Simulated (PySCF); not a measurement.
PySCF job for B(H)(OH)(SMe) (CH5BOS), SMILES CSBO, r2SCAN/def2-TZVP. Coordinates come from a B3LYP-D3(BJ)/def2-SVP optimisation. Other conformers were not sampled.

```python
import numpy as np
from pyscf import gto, scf, dft, lo
from pyscf.data import radii
from pyscf.prop.polarizability import rks as pol

mol = gto.M(
    atom='''
    B    -0.56841454    1.08259123   -0.00000000
    H    -1.59294891    1.72349516   -0.00000000
    O     0.66000030    1.66251408    0.00000000
    H     0.62324716    2.62647469    0.00000001
    S    -0.72940925   -0.70857589    0.00000000
    C     1.01856011   -1.26189296   -0.00000000
    H     1.53970731   -0.89739003   -0.89505441
    H     1.01154473   -2.35968645   -0.00000001
    H     1.53970731   -0.89739004    0.89505442
    ''',
    basis='def2-TZVP',
    charge=0,
    spin=0,
    symmetry=True,
    max_memory=1600,
    verbose=4,
)
mf = dft.RKS(mol, xc='r2scan').density_fit(auxbasis='def2-universal-jkfit')
mf.grids.level = 4
mf.conv_tol = 1e-10
mf.max_cycle = 100
mf.kernel()
mf.analyze()

dm = mf.make_rdm1()
dma, dmb = (dm[0], dm[1]) if dm.ndim == 3 else (dm / 2, dm / 2)
S, Zs, sl = mol.intor('int1e_ovlp'), mol.atom_charges(), mol.aoslice_by_atom()[:, 2:]
def atom_sum(d, blocks=sl):
    return np.array([d[p0:p1].sum() for p0, p1 in blocks])
pop = {'Mulliken': (atom_sum(np.diag(dma @ S)), atom_sum(np.diag(dmb @ S)))}
for name, c in (('lowdin', lo.orth_ao(mol, 'lowdin', pre_orth_ao=None)), ('meta_lowdin', lo.orth_ao(mol, 'meta_lowdin'))):
    c = S @ c
    pop[name] = (atom_sum(np.diag(c.T @ dma @ c)), atom_sum(np.diag(c.T @ dmb @ c)))
orbo = mf.mo_coeff[:, mf.mo_occ > 0]
c = S @ lo.vec_lowdin(lo.iao.iao(mol, orbo), S)
ref = lo.iao.reference_mol(mol).aoslice_by_atom()[:, 2:]
pop['IAO'] = (atom_sum(np.diag(c.T @ dma @ c), ref), atom_sum(np.diag(c.T @ dmb @ c), ref))
for name, (a, b) in pop.items():
    print(name, 'charges', (Zs - a - b).round(4), 'spin', (a - b).round(4))
PS, RS = (dma + dmb) @ S, (dma - dmb) @ S
mayer = np.array([[(PS[a:b, c:d] * PS[c:d, a:b].T + RS[a:b, c:d] * RS[c:d, a:b].T).sum() for c, d in sl] for a, b in sl])
c = S @ lo.orth_ao(mol, 'lowdin', pre_orth_ao=None)
wa, wb = c.T @ dma @ c, c.T @ dmb @ c
wiberg = np.array([[2 * (wa[a:b, e:f]**2 + wb[a:b, e:f]**2).sum() for e, f in sl] for a, b in sl])
for i in range(mol.natm):
    for j in range(i):
        if max(mayer[i, j], wiberg[i, j]) > 0.1:
            print(f'bond order {mol.atom_symbol(j)}{j + 1}-{mol.atom_symbol(i)}{i + 1}: Mayer {mayer[i, j]:.3f}, Wiberg (Lowdin) {wiberg[i, j]:.3f}')
# multipoles about the centre of nuclear charge
Zn = np.array([gto.charge(mol.atom_pure_symbol(i)) for i in range(mol.natm)])
O = Zn @ mol.atom_coords() / Zn.sum()
R = mol.atom_coords() - O
with mol.with_common_orig(O):
    r, rr = mol.intor('int1e_r'), mol.intor('int1e_rr').reshape(3, 3, mol.nao, mol.nao)
dip = (Zs @ R - np.einsum('xij,ij->x', r, dma + dmb)) * 2.541746473
q2 = np.einsum('a,ax,ay->xy', Zs, R, R) - np.einsum('xyij,ij->xy', rr, dma + dmb)
quad = (1.5 * q2 - 0.5 * np.trace(q2) * np.eye(3)) * 1.3450342
print('dipole / D', dip.round(4), 'traceless quadrupole (Buckingham) / D A', quad.round(4))
# charges fitted to the electrostatic potential on shells of 1.4 to 2.0 van der Waals radii
rv = radii.VDW[Zn]
leb = dft.LebedevGrid.MakeAngularGrid(50)[:, :3]
pts = np.vstack([p for s in (1.4, 1.6, 1.8, 2.0) for i in range(mol.natm) for p in [mol.atom_coord(i) + s * rv[i] * leb]
                 for p in [p[(np.linalg.norm(p[:, None] - mol.atom_coords(), axis=2) >= s * rv - 1e-6).all(1)]]])
A = 1 / np.linalg.norm(pts[:, None] - mol.atom_coords(), axis=2)
V = A @ Zs - np.hstack([np.einsum('gij,ij->g', mol.intor('int1e_grids', grids=p), dma + dmb) for p in np.array_split(pts, 40)])
n = mol.natm
esp = np.linalg.solve(np.block([[A.T @ A, np.ones((n, 1))], [np.ones((1, n)), np.zeros((1, 1))]]), np.r_[A.T @ V, mol.charge])[:n]
print('ESP charges', esp.round(4))
p = pol.Polarizability(mf)
p.max_cycle_cphf = 60
try:
    alpha = p.polarizability()
except RuntimeError as err:
    print('polarisability failed:', err)
```

Output:

```
[...]
MO #68 (A' #50), energy= 1.12194905990508 occ= 0
MO #69 (A' #51), energy= 1.18659953206914 occ= 0
MO #70 (A" #19), energy= 1.25832905995268 occ= 0
MO #71 (A" #20), energy= 1.42496540220643 occ= 0
MO #72 (A" #21), energy= 1.4519662071846 occ= 0
MO #73 (A' #52), energy= 1.48568901164294 occ= 0
MO #74 (A" #22), energy= 1.51122449583237 occ= 0
MO #75 (A' #53), energy= 1.5134583564114 occ= 0
MO #76 (A" #23), energy= 1.52418967403127 occ= 0
MO #77 (A' #54), energy= 1.54494334687249 occ= 0
MO #78 (A' #55), energy= 1.56491360153132 occ= 0
MO #79 (A' #56), energy= 1.6000451594976 occ= 0
MO #80 (A' #57), energy= 1.62315098124002 occ= 0
MO #81 (A" #24), energy= 1.6323886595094 occ= 0
MO #82 (A" #25), energy= 1.63734830968033 occ= 0
MO #83 (A' #58), energy= 1.66489245476351 occ= 0
MO #84 (A' #59), energy= 1.67585935108148 occ= 0
MO #85 (A" #26), energy= 1.68103213861462 occ= 0
MO #86 (A" #27), energy= 1.76189486630557 occ= 0
MO #87 (A' #60), energy= 1.77736071553062 occ= 0
MO #88 (A' #61), energy= 1.7865849261219 occ= 0
MO #89 (A" #28), energy= 1.78823958416331 occ= 0
MO #90 (A' #62), energy= 1.81826006984987 occ= 0
MO #91 (A' #63), energy= 1.85246465453408 occ= 0
MO #92 (A" #29), energy= 1.88698578360411 occ= 0
MO #93 (A' #64), energy= 1.90078031040909 occ= 0
MO #94 (A" #30), energy= 1.90409826533442 occ= 0
MO #95 (A' #65), energy= 1.99930180754982 occ= 0
MO #96 (A' #66), energy= 2.01813068376039 occ= 0
MO #97 (A" #31), energy= 2.02187263522509 occ= 0
MO #98 (A' #67), energy= 2.06784386219125 occ= 0
MO #99 (A' #68), energy= 2.09706995413321 occ= 0
MO #100 (A" #32), energy= 2.16072078017415 occ= 0
MO #101 (A' #69), energy= 2.16271259999453 occ= 0
MO #102 (A' #70), energy= 2.18438965456913 occ= 0
MO #103 (A' #71), energy= 2.23952199314552 occ= 0
MO #104 (A" #33), energy= 2.24311231415942 occ= 0
MO #105 (A' #72), energy= 2.30854290235667 occ= 0
MO #106 (A" #34), energy= 2.32966672288303 occ= 0
MO #107 (A' #73), energy= 2.36475182677741 occ= 0
MO #108 (A" #35), energy= 2.40727474685705 occ= 0
MO #109 (A' #74), energy= 2.41919975467222 occ= 0
MO #110 (A' #75), energy= 2.50778558421689 occ= 0
MO #111 (A" #36), energy= 2.52936092864003 occ= 0
MO #112 (A' #76), energy= 2.5867901326037 occ= 0
MO #113 (A" #37), energy= 2.61024209055696 occ= 0
MO #114 (A' #77), energy= 2.6424614876295 occ= 0
MO #115 (A" #38), energy= 2.66713166183377 occ= 0
MO #116 (A' #78), energy= 2.73445602908295 occ= 0
MO #117 (A" #39), energy= 2.73533425368903 occ= 0
MO #118 (A' #79), energy= 2.74620337301937 occ= 0
MO #119 (A' #80), energy= 2.7731025854872 occ= 0
MO #120 (A' #81), energy= 2.85441119293247 occ= 0
MO #121 (A' #82), energy= 2.90802549716516 occ= 0
MO #122 (A' #83), energy= 2.95861164089437 occ= 0
MO #123 (A" #40), energy= 2.97510342153821 occ= 0
MO #124 (A' #84), energy= 3.05241501558142 occ= 0
MO #125 (A' #85), energy= 3.10730036756223 occ= 0
MO #126 (A" #41), energy= 3.11967706071291 occ= 0
MO #127 (A' #86), energy= 3.1266089427395 occ= 0
MO #128 (A' #87), energy= 3.2133541377679 occ= 0
MO #129 (A" #42), energy= 3.40983679781069 occ= 0
MO #130 (A" #43), energy= 3.44813881331029 occ= 0
MO #131 (A' #88), energy= 3.45504983518646 occ= 0
MO #132 (A' #89), energy= 3.49132901256909 occ= 0
MO #133 (A' #90), energy= 3.60772181023442 occ= 0
MO #134 (A" #44), energy= 3.63714219049356 occ= 0
MO #135 (A' #91), energy= 3.6511693364775 occ= 0
MO #136 (A' #92), energy= 3.74492589569669 occ= 0
MO #137 (A' #93), energy= 3.79074097190351 occ= 0
MO #138 (A' #94), energy= 4.10476063015005 occ= 0
MO #139 (A" #45), energy= 4.28201258639219 occ= 0
MO #140 (A' #95), energy= 4.32328767111667 occ= 0
MO #141 (A' #96), energy= 4.50021815393091 occ= 0
MO #142 (A" #46), energy= 5.30483967839881 occ= 0
MO #143 (A' #97), energy= 5.41098661080139 occ= 0
MO #144 (A" #47), energy= 5.55148324980147 occ= 0
MO #145 (A" #48), energy= 5.60664657211544 occ= 0
MO #146 (A' #98), energy= 5.68928580691021 occ= 0
MO #147 (A' #99), energy= 5.93856939961286 occ= 0
MO #148 (A' #100), energy= 6.36908332538093 occ= 0
MO #149 (A" #49), energy= 6.46939203784877 occ= 0
MO #150 (A' #101), energy= 6.71523626352796 occ= 0
MO #151 (A" #50), energy= 6.76524952756213 occ= 0
MO #152 (A' #102), energy= 6.95064062783478 occ= 0
MO #153 (A' #103), energy= 7.27437367752923 occ= 0
MO #154 (A" #51), energy= 8.94990939004664 occ= 0
MO #155 (A' #104), energy= 9.34290633642942 occ= 0
MO #156 (A' #105), energy= 9.53831063901217 occ= 0
MO #157 (A' #106), energy= 14.8306842910799 occ= 0
MO #158 (A' #107), energy= 19.3497024777135 occ= 0
MO #159 (A' #108), energy= 22.1434043863866 occ= 0
MO #160 (A' #109), energy= 43.5199068112896 occ= 0
 ** Mulliken pop on meta-lowdin orthogonal AOs  **
 ** Mulliken pop  **
pop of  0 B 1s            1.99972
pop of  0 B 2s            0.81664
pop of  0 B 3s            0.00694
pop of  0 B 4s            0.00048
pop of  0 B 5s            0.00072
pop of  0 B 2px           0.76930
pop of  0 B 2py           0.80817
pop of  0 B 2pz           0.47880
pop of  0 B 3px           0.01165
pop of  0 B 3py           0.00956
pop of  0 B 3pz           0.00112
pop of  0 B 4px           0.00182
pop of  0 B 4py           0.00048
pop of  0 B 4pz           0.00018
pop of  0 B 3dxy          0.00135
pop of  0 B 3dyz          0.00346
pop of  0 B 3dz^2         0.00213
pop of  0 B 3dxz          0.00216
pop of  0 B 3dx2-y2       0.00451
pop of  0 B 4dxy          0.00077
pop of  0 B 4dyz          0.00002
pop of  0 B 4dz^2         0.00015
pop of  0 B 4dxz          0.00012
pop of  0 B 4dx2-y2       0.00035
pop of  0 B 4f-3          0.00117
pop of  0 B 4f-2          0.00010
pop of  0 B 4f-1          0.00092
pop of  0 B 4f+0          0.00061
pop of  0 B 4f+1          0.00058
pop of  0 B 4f+2          0.00008
pop of  0 B 4f+3          0.00041
pop of  1 H 1s            0.99783
pop of  1 H 2s            0.00390
pop of  1 H 3s            0.00106
pop of  1 H 2px           0.00093
pop of  1 H 2py           0.00038
pop of  1 H 2pz           0.00002
pop of  2 O 1s            1.99995
pop of  2 O 2s            1.57754
pop of  2 O 3s            0.00338
pop of  2 O 4s            0.00091
pop of  2 O 5s            0.00002
pop of  2 O 2px           1.71477
pop of  2 O 2py           1.42790
pop of  2 O 2pz           1.75031
pop of  2 O 3px           0.00361
pop of  2 O 3py           0.00488
pop of  2 O 3pz           0.00171
pop of  2 O 4px           0.00045
pop of  2 O 4py           0.00041
pop of  2 O 4pz           0.00036
pop of  2 O 3dxy          0.00209
pop of  2 O 3dyz          0.00038
pop of  2 O 3dz^2         0.00299
pop of  2 O 3dxz          0.00167
pop of  2 O 3dx2-y2       0.00348
pop of  2 O 4dxy          0.00018
pop of  2 O 4dyz          0.00002
pop of  2 O 4dz^2         0.00033
pop of  2 O 4dxz          0.00010
pop of  2 O 4dx2-y2       0.00015
pop of  2 O 4f-3          0.00062
pop of  2 O 4f-2          0.00003
pop of  2 O 4f-1          0.00026
pop of  2 O 4f+0          0.00014
pop of  2 O 4f+1          0.00018
pop of  2 O 4f+2          0.00000
pop of  2 O 4f+3          0.00004
pop of  3 H 1s            0.61981
pop of  3 H 2s            0.00772
pop of  3 H 3s            0.00607
pop of  3 H 2px           0.00099
pop of  3 H 2py           0.00070
pop of  3 H 2pz           0.00155
pop of  4 S 1s            1.99999
pop of  4 S 2s            1.99977
pop of  4 S 3s            1.65201
pop of  4 S 4s            0.00414
pop of  4 S 5s            0.00016
pop of  4 S 2px           1.99988
pop of  4 S 2py           1.99990
pop of  4 S 2pz           1.99992
pop of  4 S 3px           1.22381
pop of  4 S 3py           1.28281
pop of  4 S 3pz           1.73840
pop of  4 S 4px           0.00495
pop of  4 S 4py           0.00655
pop of  4 S 4pz           0.00201
pop of  4 S 5px           0.00036
pop of  4 S 5py           0.00055
pop of  4 S 5pz           0.00025
pop of  4 S 6px           0.00013
pop of  4 S 6py           0.00013
pop of  4 S 6pz           0.00008
pop of  4 S 3dxy          0.00347
pop of  4 S 3dyz          0.00263
pop of  4 S 3dz^2         0.00574
pop of  4 S 3dxz          0.00234
pop of  4 S 3dx2-y2       0.00979
pop of  4 S 4dxy          0.00087
pop of  4 S 4dyz          0.00014
pop of  4 S 4dz^2         0.00004
pop of  4 S 4dxz          0.00017
pop of  4 S 4dx2-y2       0.00057
pop of  4 S 4f-3          0.00058
pop of  4 S 4f-2          0.00004
pop of  4 S 4f-1          0.00031
pop of  4 S 4f+0          0.00028
pop of  4 S 4f+1          0.00027
pop of  4 S 4f+2          0.00006
pop of  4 S 4f+3          0.00004
pop of  5 C 1s            1.99991
pop of  5 C 2s            1.08574
pop of  5 C 3s            0.00286
pop of  5 C 4s            0.00173
pop of  5 C 5s            0.00006
pop of  5 C 2px           0.99172
pop of  5 C 2py           1.13666
pop of  5 C 2pz           1.16119
pop of  5 C 3px           0.00245
pop of  5 C 3py           0.00302
pop of  5 C 3pz           0.00163
pop of  5 C 4px           0.00067
pop of  5 C 4py           0.00069
pop of  5 C 4pz           0.00050
pop of  5 C 3dxy          0.00090
pop of  5 C 3dyz          0.00090
pop of  5 C 3dz^2         0.00166
pop of  5 C 3dxz          0.00118
pop of  5 C 3dx2-y2       0.00167
pop of  5 C 4dxy          0.00018
pop of  5 C 4dyz          0.00007
pop of  5 C 4dz^2         0.00012
pop of  5 C 4dxz          0.00030
pop of  5 C 4dx2-y2       0.00031
pop of  5 C 4f-3          0.00077
pop of  5 C 4f-2          0.00001
pop of  5 C 4f-1          0.00055
pop of  5 C 4f+0          0.00001
pop of  5 C 4f+1          0.00104
pop of  5 C 4f+2          0.00003
pop of  5 C 4f+3          0.00010
pop of  6 H 1s            0.85744
pop of  6 H 2s            0.00480
pop of  6 H 3s            0.00259
pop of  6 H 2px           0.00024
pop of  6 H 2py           0.00019
pop of  6 H 2pz           0.00048
pop of  7 H 1s            0.85466
pop of  7 H 2s            0.00462
pop of  7 H 3s            0.00239
pop of  7 H 2px           0.00009
pop of  7 H 2py           0.00068
pop of  7 H 2pz           0.00006
pop of  8 H 1s            0.85744
pop of  8 H 2s            0.00480
pop of  8 H 3s            0.00259
pop of  8 H 2px           0.00024
pop of  8 H 2py           0.00019
pop of  8 H 2pz           0.00048
 [note: PySCF takes these on meta-Lowdin orbitals]
 ** Mulliken atomic charges  **
charge of    0B =      0.07555
charge of    1H =     -0.00411
charge of    2O =     -0.49887
charge of    3H =      0.36315
charge of    4S =      0.05687
charge of    5C =     -0.39861
charge of    6H =      0.13426
charge of    7H =      0.13750
charge of    8H =      0.13426
Dipole moment(X, Y, Z, Debye):  1.37118,  1.24253,  0.00000
Mulliken charges [ 0.1463 -0.0162 -0.424   0.3311 -0.1481 -0.28    0.1303  0.1304  0.1303] spin [0. 0. 0. 0. 0. 0. 0. 0. 0.]
lowdin charges [-0.9401  0.0414  0.1696  0.214   0.6445 -0.4701  0.1144  0.1119  0.1144] spin [0. 0. 0. 0. 0. 0. 0. 0. 0.]
meta_lowdin charges [ 0.0756 -0.0041 -0.4989  0.3631  0.0569 -0.3986  0.1343  0.1375  0.1343] spin [0. 0. 0. 0. 0. 0. 0. 0. 0.]
IAO charges [ 0.0951 -0.009  -0.5344  0.3826  0.0805 -0.5075  0.1629  0.167   0.1629] spin [0. 0. 0. 0. 0. 0. 0. 0. 0.]
bond order B1-H2: Mayer 0.977, Wiberg (Lowdin) 0.917
bond order B1-O3: Mayer 1.293, Wiberg (Lowdin) 2.056
bond order B1-H4: Mayer 0.019, Wiberg (Lowdin) 0.154
bond order O3-H4: Mayer 0.875, Wiberg (Lowdin) 0.942
bond order B1-S5: Mayer 1.359, Wiberg (Lowdin) 1.906
bond order O3-S5: Mayer 0.027, Wiberg (Lowdin) 0.119
bond order B1-C6: Mayer 0.012, Wiberg (Lowdin) 0.211
bond order S5-C6: Mayer 0.972, Wiberg (Lowdin) 1.361
bond order C6-H7: Mayer 0.963, Wiberg (Lowdin) 0.937
bond order C6-H8: Mayer 0.959, Wiberg (Lowdin) 0.938
bond order C6-H9: Mayer 0.963, Wiberg (Lowdin) 0.937
dipole / D [1.3712 1.2425 0.    ] traceless quadrupole (Buckingham) / D A [[-4.9831 -1.9698  0.    ]
 [-1.9698  8.6734  0.    ]
 [ 0.      0.     -3.6903]]
ESP charges [ 0.2965 -0.0945 -0.5486  0.4146 -0.1787 -0.4002  0.1659  0.1793  0.1659]
Isotropic polarizability 50.6103066463
Polarizability anisotropy 21.3563688809
```

The calculation finished and met its thresholds.

Cost: about 110 core-seconds (a rough figure).
